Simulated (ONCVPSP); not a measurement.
# tungsten (W) ONCV: all-electron and pseudo phase curves

- Element: W
- Generator: ONCVPSP 4.0.1
- Type: optimised norm-conserving Vanderbilt (ONCV)
- Functional: PBEsol
- Relativity: non-relativistic
- Frozen core: [Kr] 4d10
- Valence charge: 28
- Reference configuration: 4f14 5s2 5p6 5d4 6s2
- Partial waves: 5s+6s: rc 1.80 bohr, ncon 4, nbas 7, qcut 6.1 1/bohr, 2 projectors; 5p: rc 1.20 bohr, ncon 3, nbas 7, qcut 6.5 1/bohr, 1 projector; 5d: rc 1.75 bohr, ncon 4, nbas 8, qcut 5.5 1/bohr, 2 projectors, debl 3.5 Ha; 4f: rc 0.65 bohr, ncon 3, nbas 8, qcut 22.9 1/bohr, 2 projectors, debl 2.4 Ha
- Local potential: polynomial inside 0.45 bohr (lpopt 3, dvloc0 0 Ha)
- Core correction: Teter function, fcfact 5.75, rcfact 1

The phase is arctan(r·R′/R) of the radial function R(r), unwrapped; energies in Ha, scanned from -4 to 5 Ha. A pole is an energy at which the radial function vanishes at the test radius. The pseudo phase is shifted by a multiple of π to meet the all-electron one at the reference energy, and phase errors are pseudo minus all-electron; the curves can meet again beyond the range given. Levels narrower than the energy grid can be missing from the lists of poles.

For each channel, where are the poles, and over which energies does the pseudopotential scatter like the atom?

| channel | radius (bohr) | reference energy (Ha) | poles, all-electron | poles, pseudo | unbroken range about the reference energy with phases within 0.05 rad | phase error 1 Ha above the reference energy (rad) |
| --- | --- | --- | --- | --- | --- | --- |
| s | 1.83 | -0.18 | -1.95 | -1.95 | the whole range | +0.007 |
| p | 1.22 | -1.50 | 3.91 | 2.70 | below 2.6 | -0.004 |
| d | 1.77 | -0.21 | 1.38 | -1.43, 1.38 | above -1.4 | +0.000 |
| f | 0.66 | -1.54 | 4.26 | 4.26 | the whole range | -0.000 |

Note: ghosts flagged at negative energy: s at -1281.7 eV, p at -791.8 eV, d at -39.2 eV; GHOST(+) flagged for s at 1.85 eV. A true bound ghost makes a file unfit for plane-wave use.

Phases in the d channel:

```csv
E (Ha),all-electron,pseudo
-3.98,1.293,4.434
-3.74,1.279,4.420
-3.50,1.263,4.404
-3.26,1.244,4.386
-3.02,1.222,4.363
-2.78,1.195,4.336
-2.54,1.162,4.303
-2.30,1.121,4.261
-2.06,1.066,4.206
-1.82,0.991,4.130
-1.58,0.884,4.019
-1.34,0.721,0.731
-1.10,0.462,0.464
-0.86,0.062,0.063
-0.62,-0.420,-0.419
-0.38,-0.812,-0.812
-0.14,-1.066,-1.066
0.10,-1.227,-1.227
0.34,-1.335,-1.335
0.58,-1.412,-1.412
0.82,-1.471,-1.471
1.06,-1.518,-1.518
1.30,-1.558,-1.558
1.54,-1.594,-1.594
1.78,-1.627,-1.627
2.02,-1.659,-1.659
2.26,-1.691,-1.691
2.50,-1.725,-1.725
2.74,-1.762,-1.762
2.98,-1.806,-1.806
3.22,-1.859,-1.859
3.46,-1.926,-1.926
3.70,-2.018,-2.018
3.94,-2.151,-2.151
4.18,-2.359,-2.360
4.42,-2.695,-2.696
4.66,-3.171,-3.173
4.90,-3.636,-3.638
```

Timing: the ONCVPSP run behind this needed 6.9 s on one thread (processor not recorded).
